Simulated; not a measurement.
**Relative stability**

Two relaxed structures of C2H5BS, closed shell (PBE0-D4/def2-TZVP; forces vanish, vibrations not checked).

A:

```
atom    x (Å)    y (Å)    z (Å)
  C1  -0.6984  -0.8853   0.3621
  C2   0.1715   0.0731   0.7626
  B3   0.8871   1.0754  -0.1234
  S4  -1.2721  -1.2868  -1.2106
  H5   0.7279   1.0961  -1.3140
  H6   1.6364   1.8788   0.3494
  H7   0.3438   0.0874   1.8369
  H8  -1.1507  -1.5498   1.0965
  H9  -0.5815  -0.3499  -1.8847
```

B:

```xyz
9
angstrom
C 0.9392 0.9677 -0.0435
C 0.1643 0.2377 0.7603
B -0.6410 -1.0050 0.3197
S -1.3408 -1.2524 -1.2967
H 1.0306 0.7476 -1.1038
H 1.5390 1.7948 0.3236
H 0.1658 0.4924 1.8195
H -0.8461 -1.9115 1.0718
H -1.0109 -0.0714 -1.8510
```

Program: an electronic-structure code. Basis: def2-TZVPP. Cores are frozen in the correlated methods. B3LYP uses VWN-RPA correlation.

Problem. Which structure is lower at CCSD(T), and by how much? (Judge from chemistry; the value comes from the calculation.)

Solution. Computed: B, by 1.264 eV (electronic energy, against the other). By their contacts, A is C₂H₅BS ([BH2][CH][CH][SH]) and B is C₂H₅BS ([CH2][CH][BH][SH]).

All methods give the same order:

| method | E(B) − E(A) (eV) |
| --- | --- |
| PBE-D4 | -1.126 |
| r2SCAN-D4 | -1.164 |
| PBE0-D4 | -1.181 |
| B3LYP-D4 | -1.156 |
| wB97M-V | -1.226 |
| HF | -1.261 |
| MP2 | -1.234 |
| CCSD | -1.279 |
| CCSD(T) | -1.264 |

T1 diagnostic: at most 0.014. The restricted Hartree–Fock reference is unstable towards an unrestricted one at one or more of these structures.

Labels in which every atom is bracketed show which atoms are joined, not bond orders.

For scale, one of the runs: CCSD(T)/def2-TZVPP, 205 basis functions, launched by `dft run in.yaml --threads 2 --pin off --events-out ev --progress --plain --max-ram 4352MiB`. Hardware: 2 CPU threads of an Arm Neoverse V2, shared host. Wall time 62 s; peak host memory 2.6 GiB.
